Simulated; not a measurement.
The numbers below are computed, except where a source is named.
Q: Isoelectronic series with 71 electrons, all held in the configuration [Xe] 4f14 5d1 6s2, which need not be the ground one along the series. Code: a radial shooting solver on a logarithmic mesh with Libxc functionals. Model: scalar-relativistic Kohn-Sham, r2SCAN, spin-polarised, spherical densities, finite nucleus; open shells are filled with parallel spins first (spin-orbit coupling, left out, can overturn this in heavy ions); meta-GGA in the generalised Kohn-Sham scheme; Fermi nuclear charge, rms radius of each element as measured or else 0.836 A^(1/3) + 0.57 fm. Total energies (hartree) and orbital eigenvalues (Ry) (* marks an orbital that is empty in some or all of the ions):

ion,E (hartree),5d down*,5d up,6s down
Lu,-14562.9975,-0.08755,-0.14046,-0.32916
Hf+,-15077.5202,-0.74118,-0.80815,-0.85735
Ta2+,-15603.0418,-1.59499,-1.67136,-1.51588
W3+,-16139.6122,-2.59737,-2.68127,-2.27759
Re4+,-16687.3128,-3.72709,-3.81763,-3.13135
Os5+,-17246.1754,-4.97283,-5.06945,-4.07098
Ir6+,-17816.3700,-6.32751,-6.42982,-5.09253
Au8+,-18990.9339,-9.34566,-9.45855,-7.37119
Hg9+,-19595.5183,-11.00289,-11.12080,-8.62489
Tl10+,-20211.8168,-12.75589,-12.87869,-9.95330
Pb11+,-20839.9018,-14.60297,-14.73055,-11.35561
Bi12+,-21479.9258,-16.54273,-16.67501,-12.83127
Po13+,-22131.9645,-18.57404,-18.71096,-14.37986

Estimate the row of Pt7+.

A: E (hartree) -18397.9068; 5d down* -7.78630; 5d up -7.89401; 6s down -6.19325.

Cost: 14 timed runs behind this took 0.22 to 0.34 s of wall time each (median 0.28 s), on one thread (processor not recorded).
